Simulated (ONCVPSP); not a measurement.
Pseudopotential generation for promethium (Pm): ONCV, LDA (Perdew-Wang 92), scalar-relativistic.

Pm, optimised norm-conserving Vanderbilt (ONCV), made with ONCVPSP 4.0.1 (LDA (Perdew-Wang 92), scalar-relativistic). Core [Kr] 4d10, reference 4f5 5s2 5p6 6s2. Waves: 5s+6s: rc 2.30 bohr, ncon 4, nbas 7, qcut 4.4 1/bohr, 3 projectors, debl 2.7 Ha; 5p: rc 2.40 bohr, ncon 4, nbas 9, qcut 6.9 1/bohr, 1 projector; d scattering state at 0.05 Ha: rc 2.15 bohr, ncon 4, nbas 8, qcut 5.2 1/bohr, 2 projectors, debl 2.3 Ha; 4f: rc 0.80 bohr, ncon 4, nbas 8, qcut 14.1 1/bohr, 3 projectors, debl 2.1 Ha. Local part: polynomial inside 0.70 bohr (lpopt 5, dvloc0 -1 Ha). Core correction: none.

All-electron outer shells of the reference configuration (LDA (PZ), scalar-relativistic, ld1.x):

| shell | level (eV) | outermost node (bohr) | outermost maximum (bohr) |
| --- | --- | --- | --- |
| 5s | -41.98 | 0.70 | 1.29 |
| 5p | -22.75 | 0.75 | 1.46 |
| 6s | -3.68 | 1.73 | 3.68 |
| 4f | -2.34 | – | 0.64 |

(1) Does this generation succeed?

Results:

(1) No. ONCVPSP 4.0.1 stopped with "oncvpsp: lschvkbb ERROR 4 3 100": the bound-state solver with the separable projectors failed.

Timing: the ONCVPSP run behind this lasted 2.7 s of wall time on one thread (processor not recorded).
